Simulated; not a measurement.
Hf, 72 electrons, occupied as [Xe] 4f14 5d2 6s2. All-electron calculation, scalar-relativistic Kohn-Sham, B86b exchange with PBE correlation, spin-polarised, spherical densities, point nucleus; open shells are filled with parallel spins first (spin-orbit coupling, left out, can overturn this in heavy ions). Program: a radial shooting solver on a logarithmic mesh with Libxc functionals.

Unscreened Slater integrals over Kohn-Sham orbitals (cm^-1). They are taken over the spin-up orbitals.

\begin{tabular}{lr}
integral & value \\ \hline
F0(5d,5d) & 81828 \\
F2(5d,5d) & 39749 \\
F4(5d,5d) & 25360 \\
F0(5d,6s) & 65644 \\
G2(5d,6s) & 22521 \\
F0(5d,4f) & 110700 \\
F2(5d,4f) & 22275 \\
F4(5d,4f) & 10175 \\
G1(5d,4f) & 9675.4 \\
G3(5d,4f) & 7699.1 \\
G5(5d,4f) & 5822.6 \\
F0(5d,5p) & 101940 \\
F2(5d,5p) & 44062 \\
G1(5d,5p) & 49281 \\
G3(5d,5p) & 29905 \\
F0(6s,6s) & 58308 \\
F0(6s,4f) & 76741 \\
G3(6s,4f) & 2211.8 \\
F0(6s,5p) & 73259 \\
G1(6s,5p) & 5332.6 \\
F0(4f,4f) & 301490 \\
F2(4f,4f) & 142610 \\
F4(4f,4f) & 89354 \\
F6(4f,4f) & 64252 \\
F0(4f,5p) & 178910 \\
F2(4f,5p) & 58095 \\
G2(4f,5p) & 28377 \\
G4(4f,5p) & 22115 \\
F0(5p,5p) & 146980 \\
F2(5p,5p) & 78867 \\
\end{tabular}

Derived for the open shells (J is the average intra-shell exchange parameter used in DFT+U). 5d: Racah B = F2/49 - 5 F4/441 = 523.7 cm^-1, C = 35 F4/441 = 2013 cm^-1, C/B = 3.84, F4/F2 = 0.638, J = (F2 + F4)/14 = 4651 cm^-1.

The calculation behind this took 0.43 s (wall time) on one thread (processor not recorded).
